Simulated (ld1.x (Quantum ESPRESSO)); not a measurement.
## Scattering properties, PAW potential for Nb (Z = 41)

ld1.x (Quantum ESPRESSO) 7.5 input, shortened:

```
&input
   title='Nb', zed=41., rel=2, dft='WC', iswitch=3,
   config='[Kr] 4d3 5s2 5p0', rel_dist='average'
 /
 &inputp
   pseudotype=3, lpaw=.true., tm=.true., lloc=-1, rcloc=1.35,
   nlcc=.true., new_core_ps=.true., rcore=1.45,
   which_augfun='BESSEL', rmatch_augfun=1.70
 /
6
4S  1  0   2.00   0.00  1.50  1.55  0.0
5S  2  0   2.00   0.00  1.50  1.55  0.0
4P  2  1   6.00   0.00  2.30  2.50  0.0
5P  3  1   0.00   0.00  2.30  2.50  0.0
4D  3  2   3.00   0.00  2.15  2.45  0.0
4D  3  2   0.00   0.05  2.15  2.45  0.0
 &test
   configts(1)='4s2 4p6 4d3 5s2 5p0'
 /
```

Open shells are filled in proportion to 2j + 1 (rel_dist='average').

The phase is arctan(r·u′/u) with u = r·R(r), unwrapped; energies in Ry, scanned from -6 to 5 Ry. A pole is an energy at which the radial function vanishes at the test radius. The pseudo phase is shifted by a multiple of π to meet the all-electron one at the reference energy, and phase errors are pseudo minus all-electron; the curves can meet again beyond the range given. Levels narrower than the energy grid can be missing from the lists of poles.

For each channel, where are the poles, and over which energies does the pseudopotential scatter like the atom?

```
channel  radius (bohr)  reference energy (Ry)  poles, all-electron       poles, pseudo  unbroken range about the reference energy with phases within 0.05 rad  phase error 1 Ry above the reference energy (rad)
      s           2.70                  -0.35          -4.43, 2.52         -4.43, 2.50                                                              below 4.9                                             -0.001
   p1/2           2.70                  -0.11          -2.72, 3.61  -2.69, -2.21, 2.43                                                            -1.6 to 0.4                                             -0.241
   p3/2           2.70                  -0.10          -2.54, 3.76         -2.30, 2.49                                                            -1.7 to 0.4                                             -0.272
   d3/2           2.70                  -0.35                 0.17                0.17                                                        the whole range                                             -0.000
   d5/2           2.70                  -0.34                 0.20                0.20                                                        the whole range                                             -0.000
```

The ghost test of this file was not conclusive.

Phases in the s channel:

```tsv
E (Ry)	all-electron	pseudo
-6.00	1.399	1.399
-5.74	1.392	1.392
-5.48	1.385	1.385
-5.22	1.374	1.374
-4.96	1.357	1.357
-4.70	1.310	1.310
-4.44	-1.537	-1.537
-4.18	-1.728	-1.728
-3.92	-1.756	-1.756
-3.66	-1.773	-1.773
-3.40	-1.788	-1.788
-3.14	-1.803	-1.803
-2.88	-1.819	-1.819
-2.62	-1.837	-1.837
-2.36	-1.858	-1.858
-2.10	-1.884	-1.884
-1.84	-1.917	-1.917
-1.58	-1.959	-1.959
-1.32	-2.016	-2.016
-1.06	-2.099	-2.099
-0.80	-2.227	-2.227
-0.54	-2.443	-2.443
-0.28	-2.830	-2.830
-0.02	-3.404	-3.405
0.24	-3.906	-3.906
0.50	-4.201	-4.202
0.76	-4.370	-4.370
1.02	-4.474	-4.475
1.28	-4.545	-4.545
1.54	-4.596	-4.597
1.80	-4.635	-4.636
2.06	-4.667	-4.669
2.32	-4.694	-4.696
2.58	-4.718	-4.720
2.84	-4.739	-4.742
3.10	-4.759	-4.763
3.36	-4.778	-4.783
3.62	-4.798	-4.805
3.88	-4.818	-4.828
4.14	-4.840	-4.854
4.40	-4.864	-4.885
4.66	-4.893	-4.924
4.92	-4.927	-4.980
```

Timing: the run behind this needed 3.6 s (wall time) on one thread (processor not recorded).
